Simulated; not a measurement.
C2H6BNSe can be A, `CBNC=[Se]`, or B, `BC/N=C/[SeH]`.

Calculated with an electronic-structure code (gas phase, PBE0-D4/def2-TZVP geometries, no zero-point term in ΔE). CBS: MP2 limit from def2 TZ/QZ plus the TZ coupled-cluster correction, frozen cores. Functionals use def2-TZVPP. B3LYP here is the variant with VWN-RPA as its local correlation; programs differ in this. For Se outer-core shells are correlated without core-valence functions, which leaves a few kJ/mol of doubt a bond. Scalar relativity is left out up to krypton. Each species was taken in one conformer, which may not be the lowest.

A:

Z-matrix (Å, degrees):
```
C
B 1 1.557
H 1 1.096 2 109.1
H 1 1.090 2 117.1 3 -123.2
H 1 1.096 2 108.9 3 114.0
N 2 1.428 1 124.7 3 124.8
H 2 1.197 1 120.7 3 -55.4
C 6 1.354 2 128.0 1 -0.1
H 6 1.013 2 119.2 1 179.8
Se 8 1.768 6 125.5 2 179.9
H 8 1.086 6 114.0 2 -0.1
```

B:

```xyz
11

B    -1.214   -0.374    1.693
C    -0.607    0.548    0.600
N    -0.368   -0.058   -0.683
C     0.801   -0.066   -1.133
Se    1.177   -0.900   -2.800
H    -1.583   -1.484    1.450
H    -1.344    0.075    2.795
H    -1.394    1.318    0.484
H     0.263    1.104    0.993
H     1.668    0.379   -0.627
H     2.601   -0.543   -2.771
```

**Question.** Which isomer does CCSD(T)/CBS put lower? Give the gap. (Estimate.)

**Answer.** The calculation gave: A, by 241.0 kJ/mol.

**Question.** Give E(B) − E(A) in kJ/mol with B3LYP, PBE0-D4, r2SCAN-D4, B3LYP-D4, CCSD/def2-TZVPP, CCSD(T)/def2-TZVPP, HF/def2-TZVPP. (Estimate.)

**Answer.** The calculation gave: B3LYP 237.5, PBE0-D4 240.4, r2SCAN-D4 242.9, B3LYP-D4 237.8, CCSD/def2-TZVPP 231.2, CCSD(T)/def2-TZVPP 234.7, HF/def2-TZVPP 228.5. None reverses the order clearly.

Largest T1 diagnostic: 0.017.

In def2-TZVPP, CCSD(T) changes the Hartree–Fock value by +6.3 kJ/mol (the triples alone add +3.5 kJ/mol) and MP2 changes it by +13.4 kJ/mol.

Wall times of runs on species here (11 atoms): PBE0-D4/def2-TZVPP single point (2 runs), 3 to 3.7 s each; B3LYP-D4/def2-TZVPP single point (2 runs), 4.6 to 6 s each; r2SCAN-D4/def2-TZVPP single point (2 runs), 4.9 to 6 s each; PBE0-D4/def2-TZVP relaxation (2 runs), 37 to 48 s each; CCSD(T)/def2-TZVPP single point (2 runs), 3.7 to 4.5 min each; PBE0-D4/def2-TZVP vibrational analysis, 7.5 min. They ran on 4 threads of Arm Neoverse V1 or Arm Neoverse V2 (where recorded). Some hosts were shared, so the times are rough. The program was a development build.
